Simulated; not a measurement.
The numbers below are computed, except where a source is named.
Ac65+, 24 electrons, occupied as [Ar] 3d5 6f1 (not the ground configuration). Code: a radial shooting solver on a logarithmic mesh with Libxc functionals. Model: scalar-relativistic Kohn-Sham, r2SCAN, spin-polarised, spherical densities, finite nucleus; open shells are filled with parallel spins first (spin-orbit coupling, left out, can overturn this in heavy ions); meta-GGA in the generalised Kohn-Sham scheme; Fermi nuclear charge, rms radius 5.6697 fm.

Unscreened Slater integrals over Kohn-Sham orbitals (cm^-1). They are taken over the spin-up orbitals.

F0(6f,6f): 278900
F2(6f,6f): 141440
F4(6f,6f): 98559
F6(6f,6f): 76394
F0(6f,3d): 406180
F2(6f,3d): 78942
F4(6f,3d): 42206
G1(6f,3d): 64579
G3(6f,3d): 42785
G5(6f,3d): 31136
F0(6f,3p): 401090
F2(6f,3p): 83029
G2(6f,3p): 51474
G4(6f,3p): 37772
F0(6f,3s): 401800
G3(6f,3s): 44956
F0(3d,3d): 1470000
F2(3d,3d): 759850
F4(3d,3d): 491580
F0(3d,3p): 1368300
F2(3d,3p): 656640
G1(3d,3p): 699830
G3(3d,3p): 469240
F0(3d,3s): 1376000
G2(3d,3s): 565230
F0(3p,3p): 1310900
F2(3p,3p): 653050
F0(3p,3s): 1314700
G1(3p,3s): 856640
F0(3s,3s): 1321500

Derived for the open shells (J is the average intra-shell exchange parameter used in DFT+U). 3d: Racah B = F2/49 - 5 F4/441 = 9934 cm^-1, C = 35 F4/441 = 39010 cm^-1, C/B = 3.93, F4/F2 = 0.647, J = (F2 + F4)/14 = 89390 cm^-1. 6f: F4/F2 = 0.697, F6/F2 = 0.540, J = (286 F2 + 195 F4 + 250 F6)/6435 = 12240 cm^-1.

Cost: the run behind this took 0.13 s of wall time on one thread (processor not recorded).
